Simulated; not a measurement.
C₈H₂₁InO (`C[CH2][In-]([CH2]C)([CH2]C)[O+](C)C`). Total charge 0; spin multiplicity 1. In: def2 effective core potential. The geometry is a stationary point of PBE0-D4/def2-TZVP. It is one conformer, not always the lowest.

```xyz
31

C     2.820   -0.198   -2.174
C     2.306    0.194   -0.792
In    0.125    0.300   -0.682
C    -0.926    2.208   -0.499
C    -2.446    2.102   -0.471
C    -0.983   -1.498   -1.245
C    -0.339   -2.789   -0.755
O     0.057   -0.209    1.721
C     0.890    0.570    2.554
C    -1.203   -0.471    2.302
H     2.543    0.537   -2.936
H     2.412   -1.160   -2.500
H     3.912   -0.288   -2.204
H     2.629   -0.547   -0.053
H     2.739    1.151   -0.486
H    -0.557    2.705    0.406
H    -0.605    2.845   -1.330
H    -2.834    1.634   -1.380
H    -2.799    1.492    0.366
H    -2.934    3.080   -0.380
H    -2.014   -1.415   -0.883
H    -1.060   -1.507   -2.338
H     0.675   -2.907   -1.150
H    -0.905   -3.681   -1.050
H    -0.249   -2.814    0.335
H     1.069    0.052    3.503
H     0.437    1.547    2.757
H     1.835    0.709    2.032
H    -1.742    0.461    2.507
H    -1.772   -1.070    1.592
H    -1.082   -1.031    3.236
```

Problem. What is the dipole moment at B3LYP/def2-TZVPP? (Estimate.)

Solution. The calculation gave: 3.25 D, with components (-0.33, 0.27, 3.23) D in this frame, pointing from negative to positive charge.

Problem. And with PBE, r2SCAN, ωB97M-V? (Estimate.)

Solution. The calculation gave: PBE 3.12 D, r2SCAN 3.19 D, ωB97M-V 3.25 D.

Problem. Give the Mulliken charges with B3LYP, r2SCAN, ωB97M-V in def2-TZVPP. (Best estimate.)

Solution. Computed: 
```tsv
atom	B3LYP	r2SCAN	ωB97M-V
C1	-0.28	-0.15	-0.34
C2	-0.46	-0.33	-0.50
In3	0.98	0.74	0.78
C4	-0.43	-0.31	-0.47
C5	-0.26	-0.14	-0.32
C6	-0.47	-0.36	-0.54
C7	-0.26	-0.13	-0.30
O8	-0.35	-0.33	-0.32
C9	-0.13	-0.01	-0.18
C10	-0.13	-0.02	-0.19
H11	0.07	0.04	0.10
H12	0.08	0.04	0.10
H13	0.08	0.03	0.10
H14	0.08	0.05	0.12
H15	0.08	0.05	0.12
H16	0.07	0.04	0.10
H17	0.08	0.05	0.12
H18	0.08	0.04	0.11
H19	0.06	0.02	0.09
H20	0.08	0.04	0.11
H21	0.07	0.04	0.11
H22	0.08	0.05	0.13
H23	0.08	0.04	0.10
H24	0.08	0.04	0.11
H25	0.07	0.03	0.09
H26	0.11	0.07	0.13
H27	0.10	0.07	0.13
H28	0.12	0.08	0.13
H29	0.11	0.07	0.13
H30	0.12	0.08	0.13
H31	0.11	0.07	0.14
```

B3LYP here is the variant with VWN-RPA as its local correlation; programs differ in this.

Wall-clock times of runs on this molecule (31 atoms): PBE0-D4/def2-TZVPP single point, 2.1 s; B97M-V/def2-TZVPP single point, 3.2 s; wB97M-V/def2-TZVPP single point, 4.5 s; PBE0-D4/def2-TZVP relaxation, 30 s. They ran on one NVIDIA H100 GPU, with 11 threads (processor not recorded). The program was a development build.
